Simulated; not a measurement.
Reactions of BrHZn, SMILES `[ZnH][Br]`.

Calculated with an electronic-structure code (gas phase, PBE0-D4/def2-TZVP geometries, no zero-point term in ΔE). CBS: MP2 limit from def2 TZ/QZ plus the TZ coupled-cluster correction, frozen cores. This one scheme is used for every species, atoms too. Functionals use def2-TZVPP. B3LYP here is the variant with VWN-RPA as its local correlation; programs differ in this. Open shells (•) are unrestricted, without spin–orbit coupling. Spin–orbit coupling would lower the free atoms: clearly for Br. Elements past krypton have def2 core potentials. For Br, Ga, Se, Sn outer-core shells are correlated without core-valence functions, so the limit isn't a true one: a few kJ/mol of doubt a bond, and 10 to 20 or more in all where bonds break to atoms. Scalar relativity is left out up to krypton. One conformer a species, not always the lowest. Close contacts that the SMILES don't draw, and that count in the energies: Zn···O 2.23 Å in `OC[O][Zn][Br]`.

```csv
reaction,B3LYP-D4 (kJ/mol),ωB97M-V (kJ/mol),PBE0-D4 (kJ/mol),CCSD(T)/CBS(def2) (kJ/mol)
`[ZnH][Br]` + `O[SiH2]F` → `F[SiH2][O][ZnH]` + HBr,74,79,83,77
`[ZnH][Br]` + `C[SiH2]N` → `C[SiH2][NH][ZnH]` + HBr,118,122,123,119
`[ZnH][Br]` + CH₃SH → `C[S][ZnH]` + HBr,73,76,73,75
`[ZnH][Br]` + `C[S][SnH]([Cl])[Cl]` → `C[S][Zn][Br]` + `[Cl][SnH2][Cl]`,-3,-6,-6,-9
`[ZnH][Br]` + `OCOB[SeH]` → `OC[O][Zn][Br]` + `B[SeH]`,75,72,73,55
`[ZnH][Br]` + `[F][GaH2]` → `[F][GaH][ZnH]` + HBr,105,111,107,113
`[ZnH][Br]` + `[OH][AlH][CH2]F` → `[F][Zn][Br]` + `[CH3][AlH][OH]`,-165,-167,-167,-188
`[ZnH][Br]` + `N=CO` → `O/C=[N]/[ZnH]` + HBr,128,134,134,134
`[ZnH][Br]` → Br• + H• + Zn (atom),495,516,516,525
`[ZnH][Br]` + `NCF` → `FC[NH][ZnH]` + HBr,138,141,144,140
```

Largest T1 diagnostic: 0.017, for Zn (atom).

Wall times of runs on species here (2 to 11 atoms): PBE0-D4/def2-TZVPP single point (23 runs), 0.35 to 6 s each on 2 to 4 threads; B97M-V/def2-TZVPP single point (21 runs), 0.9 to 15 s each on 2 to 4 threads; CCSD(T)/def2-TZVPP single point (13 runs), 0.89 to 92 s each on 2 to 4 threads, plus one NVIDIA H100 GPU for one of the runs; PBE0-D4/def2-TZVP vibrational analysis (19 runs), 3.5 s to 3.6 min each on 2 to 4 threads. They ran on various AMD EPYC, Arm Neoverse and Intel Xeon processors (where recorded). Some hosts and some GPUs were shared, and the program was a development build.
